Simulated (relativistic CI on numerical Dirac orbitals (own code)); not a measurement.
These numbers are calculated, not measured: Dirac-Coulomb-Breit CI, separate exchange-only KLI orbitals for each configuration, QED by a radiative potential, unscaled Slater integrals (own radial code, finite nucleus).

Configurations in the expansion (outside the closed core 1s2): 2s2 2p5, 2s 2p6, 2s2 2p4 3s, 2s2 2p4 3p, 2s2 2p4 3d, 2p6 3s, 2p6 3p, 2p6 3d, 2s 2p5 3s, 2s 2p5 3p, 2s 2p5 3d, 2s2 2p4 4s, 2s2 2p4 4p, 2s2 2p4 4d, 2s2 2p4 4f, 2s2 2p3 3s2, 2s2 2p3 3s 3p, 2s2 2p4 5s, 2s2 2p3 3s 3d, 2s2 2p4 5p, 2s2 2p3 3p2, 2s2 2p4 5d, 2s2 2p4 5f, 2s2 2p4 5g, 2s2 2p3 3p 3d, 2s 2p5 4s, 2s 2p4 3s2, 2s2 2p3 3d2, 2s 2p5 4p, 2s 2p5 4d, 2s 2p5 4f, 2s 2p4 3s 3p, 2s 2p4 3s 3d, 2s 2p4 3p2, 2s 2p4 3p 3d, 2s 2p5 5s. Levels of other configurations are missing.

At this charge energies of transitions that change n are usually good to better than 1 %, and those within a shell (Δn = 0) to a few per cent.

Outline of the computed level scheme of Es XCI. Lowest level of each configuration: 2s2 2p5 2P°_3/2 at 0.0 eV; 2s 2p6 2S_1/2 at 6446.2 eV; 2s2 2p4 3s 4P_5/2 at 14959.0 eV; 2s2 2p4 3p 2D°_5/2 at 15182.6 eV; 2s2 2p4 3d 2F_7/2 at 17012.6 eV; 2s 2p5 3s 4P°_5/2 at 21327.1 eV; 2s 2p5 3p 2D_5/2 at 21555.5 eV; 2s2 2p4 4s 4P_5/2 at 21950.2 eV; 2s2 2p4 4p 2D°_5/2 at 22040.6 eV.

Some strong electric-dipole decays among the lowest 45 levels: 2s2 2p4 3d 2P_3/2 → 2s2 2p5 2P°_3/2 (6.7e+15 s⁻¹); 2s2 2p4 3d 2D_5/2 → 2s2 2p5 2P°_3/2 (6.0e+15 s⁻¹); 2s2 2p4 3d 2D_5/2 → 2s2 2p5 2P°_3/2 (3.2e+15 s⁻¹); 2s2 2p4 3d 2P_1/2 → 2s2 2p5 2P°_3/2 (2.5e+15 s⁻¹); 2s 2p5 3p 2P_1/2 → 2s2 2p5 2P°_3/2 (1.9e+15 s⁻¹); 2s 2p5 3p 2D_5/2 → 2s2 2p5 2P°_3/2 (1.9e+15 s⁻¹); 2s2 2p4 3d 4P_1/2 → 2s2 2p5 2P°_3/2 (1.4e+15 s⁻¹); 2s 2p5 3p 2D_3/2 → 2s2 2p5 2P°_3/2 (1.2e+15 s⁻¹).

LS names give the leading component of a level, which can be under half, so a name can repeat, a term be missing and a line seem to break the LS rules.

Run time: the calculation behind this took 2.6 s of wall time on one thread (processor not recorded).
